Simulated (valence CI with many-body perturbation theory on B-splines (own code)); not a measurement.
Forbidden lines of No⁶²⁺

Calculated by configuration interaction combined with many-body perturbation theory (CI+MBPT): four valence electrons over a frozen Dirac-Fock core [Kr], a basis of 9 s, 9 p, 10 d, 8 f, 5 g, 3 h, 1 i functions for each j, with the one-electron correlation potential Σ1 (screened to all orders), the two-electron term Σ2, the three-electron term Σ3, Breit, model QED; selected single and double excitations, second order for the rest (own B-spline code, finite nucleus).

The last digits are not significant, and no measured levels were compared; by estimate large intervals hold to a few tenths of a per cent, small ones and those within an open d or f shell to about a per cent. The list stops below the first excitations out of the core. Only levels of the ground parity were solved; by the run's estimate the other parity begins above the list, which can be wrong where configurations are misplaced.

Lines 1 to 27 of 27 in falling wavelength, among levels below 217.31 eV, chosen from the decays that carry over 1 % of a level's rate. Wavelengths and rates use the calculated energies. Electric multipoles are in the length gauge, E1 and E2 with the static RPA response of the core. S is in atomic units (e²a₀⁴ for E2 and M2, e²a₀⁶ for E3), for M1 in squared Bohr magnetons. Weak lines are less certain than strong ones. Lines between different terms over intervals too small for the method are left out, as are lines whose strength nearly cancels. The highest levels of a list are the least certain.

Levels are named by their leading jj configuration (3d3/2^4 stands for four electrons in 3d with j = 3/2), which in mixed levels can hold well under half, so a name can repeat and another be missing. Letters in brackets count levels of one name in rising energy.

```tsv
λ vac (Å)	Upper	Lower	Type	A (s⁻¹)	S (a.u.)
7200	(4d3/2^3 4d5/2) J=3	(4d3/2^3 4d5/2) J=2	M1	2.27e+01	2.20e+00
3052	(4d3/2^3 4d5/2) J=3	(4d3/2^3 4d5/2) J=4	M1	2.26e+02	1.67e+00
1230	(4d3/2^3 4d5/2) J=2	(4d3/2^3 4d5/2) J=1	M1	5.16e+03	1.78e+00
143.6	(4d3/2^2 4d5/2^2) J=2 [a]	(4d3/2^3 4d5/2) J=3	M1	3.21e+05	1.76e-01
140.8	(4d3/2^2 4d5/2^2) J=2 [a]	(4d3/2^3 4d5/2) J=2	M1	2.50e+06	1.29e+00
139.3	(4d3/2^2 4d5/2^2) J=4 [a]	(4d3/2^3 4d5/2) J=3	M1	9.97e+05	8.99e-01
137.8	(4d3/2^2 4d5/2^2) J=3 [a]	(4d3/2^3 4d5/2) J=3	M1	5.62e+06	3.82e+00
135.2	(4d3/2^2 4d5/2^2) J=3 [a]	(4d3/2^3 4d5/2) J=2	M1	3.93e+06	2.53e+00
133.2	(4d3/2^2 4d5/2^2) J=4 [a]	(4d3/2^3 4d5/2) J=4	M1	8.68e+06	6.84e+00
133.1	(4d3/2^3 4d5/2) J=1	(4d3/2^4) J=0	M1	9.66e+06	2.53e+00
128.6	(4d3/2^2 4d5/2^2) J=5	(4d3/2^3 4d5/2) J=4	M1	4.57e+06	3.96e+00
127.9	(4d3/2^2 4d5/2^2) J=3 [b]	(4d3/2^3 4d5/2) J=3	M1	1.40e+06	7.59e-01
127.3	(4d3/2^2 4d5/2^2) J=1	(4d3/2^3 4d5/2) J=2	M1	8.34e+06	1.92e+00
126.5	(4d3/2^2 4d5/2^2) J=4 [b]	(4d3/2^3 4d5/2) J=3	M1	1.77e+06	1.19e+00
126.3	(4d3/2^2 4d5/2^2) J=2 [a]	(4d3/2^3 4d5/2) J=1	M1	1.28e+07	4.79e+00
125.7	(4d3/2^2 4d5/2^2) J=6	(4d3/2^3 4d5/2) J=4	E2	4.29e+03	1.56e-03
125.7	(4d3/2^2 4d5/2^2) J=3 [b]	(4d3/2^3 4d5/2) J=2	M1	1.40e+05	7.22e-02
125.7	(4d3/2^2 4d5/2^2) J=0	(4d3/2^3 4d5/2) J=1	M1	2.01e+07	1.48e+00
125.3	(4d3/2^2 4d5/2^2) J=2 [b]	(4d3/2^3 4d5/2) J=3	M1	6.43e+04	2.35e-02
123.2	(4d3/2^2 4d5/2^2) J=2 [b]	(4d3/2^3 4d5/2) J=2	M1	2.49e+06	8.62e-01
122.8	(4d3/2^2 4d5/2^2) J=3 [b]	(4d3/2^3 4d5/2) J=4	M1	4.26e+06	2.05e+00
121.5	(4d3/2^2 4d5/2^2) J=4 [b]	(4d3/2^3 4d5/2) J=4	M1	2.34e+04	1.40e-02
120.1	(4d3/2^3 4d5/2) J=2	(4d3/2^4) J=0	E2	1.73e+04	1.93e-03
116.3	(4d3/2^2 4d5/2^2) J=2 [c]	(4d3/2^3 4d5/2) J=3	M1	6.69e+06	1.95e+00
114.5	(4d3/2^2 4d5/2^2) J=2 [c]	(4d3/2^3 4d5/2) J=2	M1	2.23e+06	6.21e-01
113.1	(4d3/2^2 4d5/2^2) J=4 [c]	(4d3/2^3 4d5/2) J=3	M1	2.41e+06	1.16e+00
112.0	(4d3/2^2 4d5/2^2) J=2 [b]	(4d3/2^3 4d5/2) J=1	M1	2.52e+05	6.54e-02
```

Timing: the calculation behind this took 94 s (wall time) on one thread of Intel Xeon 6975P-C (Granite Rapids). The host was shared with other jobs.
